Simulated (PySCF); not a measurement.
CH4ClFOSi, SMILES CO[SiH](F)Cl. Heavy atoms are numbered as in [SiH:1]([F:2])([Cl:3])[O:4][CH3:5]. Hydrogens are named by the atom that carries them.

Coordinates come from a B3LYP-D3(BJ)/def2-SVP optimisation. This is a generated structure with no PubChem entry under its InChIKey; it may be hypothetical. The values are those of a single conformer.

All values below come from CAM-B3LYP/def2-TZVP run with PySCF.

ESP charges are fitted to the potential on shells at 1.4 to 2.0 van der Waals radii. Atomic charges (e), one atom of each kind:

```tsv
atom	ESP fit	Löwdin	IAO	meta-Löwdin	Mulliken
Si1 (SiH)	___	-0.26	1.43	1.29	0.71
F2	___	0.00	-0.54	-0.50	-0.32
Cl3	-0.11	0.26	-0.31	-0.28	-0.21
O4	-0.25	0.07	-0.66	-0.62	-0.34
C5 (CH3)	-0.18	-0.35	-0.19	-0.10	-0.20
H on Si1	___	-0.05	-0.17	-0.13	-0.05
H on C5	0.13	0.11	0.14	0.11	0.13
```

Task: Some entries are withheld; supply them. (An estimate is asked for; the answer gives what the named calculation found.)

Result: 
- Si1 (SiH), ESP fit: 0.40
- F2, ESP fit: -0.20
- H on Si1, ESP fit: -0.01

Computed Mayer and Wiberg (Löwdin basis) orders of the bonds:
```csv
bond,Mayer,Wiberg
Si1–F2,1.10,1.70
Si1–Cl3,1.22,1.86
Si1–O4,1.22,1.61
O4–C5,0.92,1.49
```
